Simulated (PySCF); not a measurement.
# InMe2(PH2): computed shieldings and shifts

InMe2(PH2), C2H8InP, point group C1.

Bonds: In1-C2 2.169 Å, In1-C6 2.167 Å, In1-P10 2.523 Å. C2 carries H3, H4, H5; C6 carries H7, H8, H9; P10 carries H11, H12.

GIAO calculations in PySCF 2.14 on the PBE0-D3(BJ)/def2-SVP structure: isolated species, scalar relativity only through the core potential, equivalent atoms averaged; basis pcSseg-1 (def2-TZVP on In).

Q: Give the isotropic shieldings (ppm) with KT2, PBE0.

A: 
```tsv
atoms	environment	KT2	PBE0
P10	phosphorus bonded to In, 2 H	573.8	581.6
C2/C6	carbon bonded to In, 3 H	179.2	184.0
H11/H12	hydrogen on a phosphorus bonded to In	29.54	29.78
H3/H4/H5/H7/H8/H9	hydrogen on a carbon bonded to In	30.70	30.92
HOMO–LUMO gap (eV)	–	3.66	5.44
```

Q: And the chemical shifts, against references computed in the same way?

A: 
| atoms | nucleus, reference | KT2 | PBE0 |
| --- | --- | --- | --- |
| P10 | $^{31}$P, H3PO4 | -248.4 | -271.5 |
| C2/C6 | $^{13}$C, TMS | 4.0 | 0.4 |
| H11/H12 | $^{1}$H, TMS | 1.64 | 1.48 |
| H3/H4/H5/H7/H8/H9 | $^{1}$H, TMS | 0.48 | 0.35 |

Q: Which part of the shielding of P10 depends on the functional?

A: Diamagnetic: KT2 969, PBE0 967 ppm; paramagnetic: KT2 -395, PBE0 -385 ppm. The diamagnetic part, set mainly by inner electrons, hardly moves; the paramagnetic part goes with low-lying magnetically allowed excitations and carries the spread.

In is described by an effective core potential, so it has no shielding of its own here; spin–orbit effects on the atoms bonded to it, which can be large, are absent, and the values of these neighbours are rough. Experimental scales use liquid or dissolved standards, which lie at an offset from isolated H3PO4.

Wall time of the runs with 12 atoms in the input: PBE0/pcSseg-1 In:def2-TZVP NMR shielding, 19 s; KT2/pcSseg-1 In:def2-TZVP NMR shielding, 19 s. They ran on one thread (processor not recorded). This isn't a like-for-like benchmark.
